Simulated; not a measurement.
Total energies of trans-W(py)2(CO)4 (C₁₄H₁₀N₂O₄W) from the program at PBE0-D4/def2-TZVP, gas phase (1 Eh = 27.2114 eV = 2625.5 kJ/mol). The reference geometry is relaxed at r2SCAN-D4/def2-SVP.

```json
{"state": "charge 0 singlet", "geometry": "reference", "energy (Eh)": "-1016.42732"}
{"state": "charge 1 doublet", "geometry": "reference", "energy (Eh)": "-1016.19685"}
{"state": "charge 1 doublet", "geometry": "relaxed at r2SCAN-D4/def2-SVP", "energy (Eh)": "-1016.20807"}
{"state": "charge -1 doublet", "geometry": "reference", "energy (Eh)": "-1016.43953"}
{"state": "charge 0 triplet", "geometry": "relaxed at r2SCAN-D4/def2-SVP", "energy (Eh)": "-1016.35988"}
```

In the def2 sets W takes a core potential; there is no spin–orbit coupling. Single mean-field runs in def2-TZVP are fitted with def2-universal-jkfit.

Work out the vertical ionisation energy to the doublet.

E(charge 1 doublet) − E(charge 0 singlet) = -1016.19685 − (-1016.42732) = 0.23047 Eh = 6.27 eV. For comparison, −ε of the highest occupied level is 5.05 eV at this level, 1.22 eV less.

Work out the vertical electron affinity, to the doublet.

E(charge 0 singlet) − E(charge -1 doublet) = -1016.42732 − (-1016.43953) = 0.01221 Eh = 0.33 eV. The basis lacks diffuse functions, which makes affinities too small.

Give the fundamental gap IE − EA, the Mulliken electronegativity (IE + EA)/2 and the hardness (IE − EA)/2.

From the values in Eh: IE − EA = 0.23047 − 0.01221 = 0.21826 Eh = 5.94 eV; (IE + EA)/2 = 3.30 eV; (IE − EA)/2 = 2.97 eV. The HOMO–LUMO gap of the same run is 3.53 eV, 2.41 eV smaller than the fundamental gap.

How much does the charge 1 doublet relax, and what is the adiabatic ionisation energy?

Relaxation: -1016.19685 − (-1016.20807) = 0.01122 Eh = 0.31 eV. Adiabatic ionisation energy: 0.21925 Eh = 5.97 eV, without zero-point energy. 

Which of the charge 0 states is lowest, and how far above it are the others?

The singlet. triplet: -1016.35988 − (-1016.42732) = 0.06744 Eh = 177.1 kJ/mol. A quintet, which d6 allows, wasn't run and may lie lower.

The restricted singlet is unstable towards broken spin symmetry in Hartree–Fock (as tested in another run); at PBE0-D4/def2-TZVP this wasn't settled. At PBE0-D4/def2-TZVP the highest occupied level of the charge -1 doublet lies above zero (up to 0.94 eV). By energy differences its removal costs 0.33 eV (vertical, to the charge 0 singlet, at PBE0-D4/def2-TZVP); self-interaction error and the lack of diffuse functions both raise the level.

Cost: 5 timed runs behind this (PBE0-D4/def2-TZVP single point; inputs of 31 atoms) needed 4.8 to 13 s of wall time each (median 9.5 s), on one NVIDIA H100 GPU, with 2 threads of AMD EPYC 7R13. Launch command: `dft run in.yaml --threads 2 --pin off --events-out ev --progress --plain --max-ram 20480MiB --backend cuda --devices 0, --max-vram 18GiB`. The hosts and some GPUs were shared, and the program was a development build.
